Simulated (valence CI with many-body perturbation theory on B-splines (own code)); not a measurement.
Energy levels of Cm XC

Computed by configuration interaction combined with many-body perturbation theory (CI+MBPT): five valence electrons over a frozen Dirac-Fock core [He], radial functions for each j: 11 s, 11 p, 10 d, 8 f, 5 g, 2 h, with the one-electron correlation potential Σ1, the two-electron term Σ2, the three-electron term Σ3, Breit, model QED; selected CI, second order for the rest, scaled by the run's own slope (own B-spline code, finite nucleus).

The last digits are not significant, and no measured levels were compared; by estimate large intervals hold to a few tenths of a per cent, small ones and those within an open d or f shell to about a per cent. Among the levels kept, up to 7600 cm⁻¹ of a level comes from second order outside the variational space, and about a tenth of that is noise between levels of different J, which matters for small intervals.

Levels 46 to 90 of 184, with energies above the lowest level, (2s^2 2p1/2^2 2p3/2) J=3/2. "Leading %" is the weight of the configuration and term that name the level; weights of strongly mixed levels are sums over their largest components and can fall short. In the jj column 3d3/2^4 stands for four electrons in 3d with j = 3/2.

| No. | Configuration | Term | J | E (Ry) | Leading % | Second component | Leading jj |
| --- | --- | --- | --- | --- | --- | --- | --- |
| 46 | 2s2 2p2 3d | 4F | 3/2 | 1563.3 | 43 | 25 % 2s2 2p2 3d 2P | 2s^2 2p1/2 2p3/2 3d3/2 (100 %) |
| 47 | 2s2 2p2 3d | 4D | 1/2 | 1564.1 | 77 | 16 % 2s2 2p2 3d 2P | 2s^2 2p1/2 2p3/2 3d3/2 (100 %) |
| 48 | 2s2 2p2 3d | 2G | 7/2 | 1564.4 | 58 | 25 % 2s2 2p2 3d 2F | 2s^2 2p1/2 2p3/2 3d3/2 (100 %) |
| 49 | 2s2 2p2 3d | 2D | 5/2 | 1565.7 | 38 | 30 % 2s2 2p2 3d 2F | 2s^2 2p1/2 2p3/2 3d3/2 (100 %) |
| 50 | 2s2 2p2 3d | 2D | 3/2 | 1566.2 | 48 | 19 % 2s2 2p2 3d 2P | 2s^2 2p1/2 2p3/2 3d3/2 (100 %) |
| 51 | 2s2 2p2 4p | 2P° | 1/2 | 1566.8 | 48 | 37 % 2s2 2p2 4p 4D° | 2s^2 2p1/2^2 4p1/2 (99 %) |
| 52 | 2s2 2p2 3d | 2P | 1/2 | 1567.3 | 40 | 29 % 2s2 2p2 3d 4P | 2s^2 2p1/2 2p3/2 3d3/2 (99 %) |
| 53 | 2s2 2p2 3d | 4D | 7/2 | 1586.3 | 36 | 27 % 2s2 2p2 3d 4F | 2s^2 2p1/2 2p3/2 3d5/2 (74 %) |
| 54 | 2s2 2p2 3d | 2G | 9/2 | 1588.1 | 66 | 34 % 2s2 2p2 3d 4F | 2s^2 2p1/2 2p3/2 3d5/2 (100 %) |
| 55 | 2s2 2p2 3d | 2P | 3/2 | 1588.2 | 36 | 18 % 2s2 2p2 3d 4P | 2s^2 2p1/2 2p3/2 3d5/2 (77 %) |
| 56 | 2s 2p3 3p | 4D | 7/2 | 1588.7 | 35 | 17 % 2s 2p3 3p 6P | 2s 2p1/2^2 2p3/2 3p3/2 (72 %) |
| 57 | 2s2 2p2 3d | 2F | 5/2 | 1588.7 | 44 | 17 % 2s2 2p2 3d 4D | 2s^2 2p1/2 2p3/2 3d5/2 (100 %) |
| 58 | 2s 2p3 3p | 4P | 3/2 | 1589.6 | 21 | 20 % 2s 2p3 3p 2P | 2s 2p1/2^2 2p3/2 3p3/2 (75 %) |
| 59 | 2s2 2p2 3d | 2D | 5/2 | 1589.7 | 42 | 27 % 2s2 2p2 3d 4P | 2s^2 2p1/2 2p3/2 3d5/2 (81 %) |
| 60 | 2s2 2p2 3d | 2F | 7/2 | 1590.7 | 70 | 12 % 2s2 2p2 3d 4F | 2s^2 2p1/2 2p3/2 3d5/2 (97 %) |
| 61 | 2s 2p3 3p | 4P | 5/2 | 1591.6 | 29 | 18 % 2s 2p3 3p 2D | 2s 2p1/2^2 2p3/2 3p3/2 (82 %) |
| 62 | 2s2 2p2 3d | 2D | 3/2 | 1591.8 | 56 | 27 % 2s2 2p2 3d 2P | 2s^2 2p1/2 2p3/2 3d5/2 (97 %) |
| 63 | 2s 2p3 3p | 2P | 1/2 | 1591.8 | 26 | 17 % 2s 2p3 3p 4P | 2s 2p1/2^2 2p3/2 3p3/2 (84 %) |
| 64 | 2s2 2p2 3d | 2P | 1/2 | 1592.1 | 44 | 33 % 2s2 2p2 3d 2S | 2s^2 2p1/2 2p3/2 3d5/2 (83 %) |
| 65 | 2s 2p3 3p | 2D | 5/2 | 1598.5 | 34 | 21 % 2s 2p3 3p 4P | 2s 2p1/2^2 2p3/2 3p3/2 (99 %) |
| 66 | 2s 2p3 3d | 4D° | 5/2 | 1598.6 | 30 | 15 % 2s 2p3 3d 6D° | 2s 2p1/2^2 2p3/2 3d3/2 (100 %) |
| 67 | 2s 2p3 3d | 4D° | 3/2 | 1599.2 | 30 | 20 % 2s 2p3 3d 6D° | 2s 2p1/2^2 2p3/2 3d3/2 (100 %) |
| 68 | 2s 2p3 3d | 2F° | 7/2 | 1599.3 | 28 | 21 % 2s 2p3 3d 4F° | 2s 2p1/2^2 2p3/2 3d3/2 (100 %) |
| 69 | 2s 2p3 3d | 4P° | 1/2 | 1600.0 | 47 | 23 % 2s 2p3 3d 6D° | 2s 2p1/2^2 2p3/2 3d3/2 (100 %) |
| 70 | 2s 2p3 3p | 2P | 3/2 | 1600.5 | 39 | 22 % 2s 2p3 3p 2D | 2s 2p1/2^2 2p3/2 3p3/2 (99 %) |
| 71 | 2s 2p3 3p | 4P | 1/2 | 1601.1 | 36 | 27 % 2s 2p3 3p 2P | 2s 2p1/2^2 2p3/2 3p3/2 (98 %) |
| 72 | 2s 2p3 3d | 2D° | 3/2 | 1608.2 | 40 | 21 % 2s 2p3 3d 4F° | 2s 2p1/2^2 2p3/2 3d3/2 (98 %) |
| 73 | 2s 2p3 3d | 2F° | 5/2 | 1608.3 | 38 | 20 % 2s 2p3 3d 4G° | 2s 2p1/2^2 2p3/2 3d3/2 (99 %) |
| 74 | 2s 2p3 3d | 4D° | 1/2 | 1609.6 | 44 | 32 % 2s 2p3 3d 2P° | 2s 2p1/2^2 2p3/2 3d3/2 (100 %) |
| 75 | 2s2 2p2 4p | 2P° | 3/2 | 1611.1 | 36 | 19 % 2s2 2p2 4p 4D° | 2s^2 2p1/2^2 4p3/2 (99 %) |
| 76 | 2s2 2p2 4d | 2D | 3/2 | 1614.6 | 44 | 31 % 2s2 2p2 4d 4F | 2s^2 2p1/2^2 4d3/2 (100 %) |
| 77 | 2s 2p3 3d | 4F° | 9/2 | 1621.8 | 52 | 24 % 2s 2p3 3d 6D° | 2s 2p1/2^2 2p3/2 3d5/2 (100 %) |
| 78 | 2s 2p3 3d | 4D° | 5/2 | 1624.3 | 29 | 20 % 2s 2p3 3d 2D° | 2s 2p1/2^2 2p3/2 3d5/2 (100 %) |
| 79 | 2s 2p3 3d | 4D° | 7/2 | 1624.7 | 41 | 18 % 2s 2p3 3d 2F° | 2s 2p1/2^2 2p3/2 3d5/2 (99 %) |
| 80 | 2s2 2p2 4d | 2D | 5/2 | 1625.3 | 38 | 18 % 2s2 2p2 4d 4D | 2s^2 2p1/2^2 4d5/2 (100 %) |
| 81 | 2s 2p3 3d | 2D° | 3/2 | 1625.7 | 32 | 20 % 2s 2p3 3d 4D° | 2s 2p1/2^2 2p3/2 3d5/2 (99 %) |
| 82 | 2s2 2p2 4f | 2F° | 5/2 | 1627.0 | 42 | 28 % 2s2 2p2 4f 4G° | 2s^2 2p1/2^2 4f5/2 (98 %) |
| 83 | 2s 2p3 3d | 2P° | 1/2 | 1627.6 | 51 | 23 % 2s 2p3 3d 4D° | 2s 2p1/2^2 2p3/2 3d5/2 (100 %) |
| 84 | 2s2 2p2 4f | 2F° | 7/2 | 1630.3 | 21 | 12 % 2s 2p3 3d 2F° | 2s^2 2p1/2^2 4f7/2 (63 %) |
| 85 | 2s 2p3 3d | 2F° | 7/2 | 1633.9 | 20 | 14 % 2s 2p3 3d 4D° | 2s 2p1/2^2 2p3/2 3d5/2 (64 %) |
| 86 | 2s 2p3 3d | 2D° | 5/2 | 1634.2 | 41 | 11 % 2s 2p3 3d 4D° | 2s 2p1/2^2 2p3/2 3d5/2 (99 %) |
| 87 | 2s 2p3 3d | 2P° | 3/2 | 1634.5 | 34 | 17 % 2s 2p3 3d 2D° | 2s 2p1/2^2 2p3/2 3d5/2 (100 %) |
| 88 | 2s2 2p2 5s | 4P | 1/2 | 1779.5 | 45 | 33 % 2s2 2p2 5s 2S | 2s^2 2p1/2^2 5s (100 %) |
| 89 | 2s2 2p2 5p | 2P° | 1/2 | 1781.8 | 48 | 37 % 2s2 2p2 5p 4D° | 2s^2 2p1/2^2 5p1/2 (100 %) |
| 90 | 2s2 2p2 3s | 4P | 5/2 | 1802.1 | 65 | 34 % 2s2 2p2 3s 2D | 2s^2 2p3/2^2 3s (99 %) |

Timing: the calculation behind this took 2.6 min of wall time on one thread of Arm Neoverse V1. The host was shared with other jobs, which can slow a run.
